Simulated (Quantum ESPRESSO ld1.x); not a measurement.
Values are calculated unless marked as measured or tabulated.
Species: Pa II. Configuration: [Rn] 5f2 7s2. Level of theory: non-relativistic Kohn-Sham, revPBE, spin-unpolarised, spherical densities, point nucleus; relativity is left out, which matters for an element this heavy (ld1.x of Quantum ESPRESSO 7.5).

X-ray form factor f0, the Fourier transform of the density (f0(0) = 90):

sin(theta)/lambda (1/angstrom),f0 (electrons)
0.05,88.369
0.1,84.565
0.15,80.163
0.2,75.741
0.25,71.426
0.3,67.349
0.4,60.210
0.5,54.229
0.6,49.019
0.8,40.509
1,34.167
1.25,28.003
1.5,22.993
2,16.395

Run time: the calculation behind this took 0.64 s on one thread (processor not recorded).
